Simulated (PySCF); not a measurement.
**Two-dimensional NMR puzzle**

Compound of formula C5H5NO2Si. Correlations simulated from computed shifts and the bond graph:

HSQC (one-bond C–H):
```csv
δH,δC
6.03,115.9
3.40,101.9
```

HMBC (two and three bonds, from the bond graph):
```csv
δH,δC
6.03,"141.3, 119.0, 101.9, 81.2"
5.12,141.3
3.40,"115.9, 81.2"
```

Carbons without hydrogens: δ 141.3, 119.0, 81.2.

[PySCF: geometry from GFN2-xTB; GIAO PBE0/pcSseg-1 shieldings; no relativistic terms; no solvent model; single conformer; one averaged value for each set of equivalent atoms]

Chemical shifts δ = σref − σ; ¹H and ¹³C against TMS, all at this level.

Exchangeable hydrogens are left out of these lists.

Task: Assemble the structure.

Result: `N#C/C(=C\C#C)O[SiH2]O`.

Mapped SMILES: `[CH:1]#[C:2]/[CH:3]=[C:4](\[C:5]#[N:6])[O:7][SiH2:8][OH:9]`. Hydrogens are named by the atom that carries them.

- δC 141.3 is C4, an alkene carbon bearing oxygen.
- δC 119.0 is C5, a nitrile carbon.
- δC 115.9 is C3, a β carbon of an enol-ether or enamine type C=C (δH 6.03).
- δC 101.9 is C1, a terminal alkyne carbon (δH 3.40).
- δC 81.2 is C2, an alkyne carbon.
- HMBC from δH 6.03 reaches the proton-free carbons C4, C5, C2.
- HMBC from δH 5.12 reaches the proton-free carbon C4.
- HMBC from δH 3.40 reaches the proton-free carbon C2.

This is the structure that produced the data.

OH and NH positions are those of a molecule without intermolecular hydrogen bonds; in solution they move with solvent, concentration and temperature, and exchange usually removes their couplings. Shifts are as computed. Against solution values, carbons near 30 ppm lie about +3 ppm off and those near 130 ppm about +5 ppm. Of 1211 compounds with measured shifts, 218 miss one by over three times the rms of a fit or turn the order of signals round; such compounds aren't used in these exercises.

Time and hardware: the PBE0/pcSseg-1 NMR shielding run behind this (14 atoms in its input) took 26 s of wall time on one thread of Arm Neoverse V2, with a peak memory of 0.82 GiB. The host was shared, so the time is rough.
